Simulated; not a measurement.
Task: These are the eigenvalues of the occupied orbitals of an atom or ion with whole-number occupations (hartree). Calculated with a radial shooting solver on a logarithmic mesh with Libxc functionals: scalar-relativistic Kohn-Sham, BLYP, spin-polarised, spherical densities, finite nucleus; Fermi nuclear charge, rms radius of each element as measured or else 0.836 A^(1/3) + 0.57 fm.

orbital  eigenvalue
1s up     -4878.661
1s down   -4878.661
2s up     -951.6454
2s down   -951.6092
2p up     -780.1679
2p down   -780.1363
3s up     -262.7156
3s down   -262.6996
3p up     -215.6669
3p down   -215.6496
3d up     -178.1071
3d down   -178.0795
4s up     -86.66080
4s down   -86.62707
4p up     -71.22741
4p down   -71.19555
4d up     -56.87288
4d down   -56.83474
4f up     -42.15453
4f down   -42.11462
5s up     -36.96455
5s down   -36.79636
5p up     -31.62015
5p down   -31.42730
5d up     -26.19007

Which element is it, and in what charge state? The configuration may be excited. Open shells, if any, are filled with parallel spins first.

Result: Z = 97, berkelium, charge +26: Bk26+ in [Xe] 4f14 5d3. The list shows which subshells hold electrons but not how many an open one holds; the 1s level, -4878.7 hartree, gives Z - s = 98.8 by -(Z - s)^2/2, which with screening and relativity narrows Z to a few neighbours, and the depths of the outer levels then fix element, charge and occupations together.

Time and hardware: the run behind this took 0.29 s of wall time on one thread (processor not recorded).
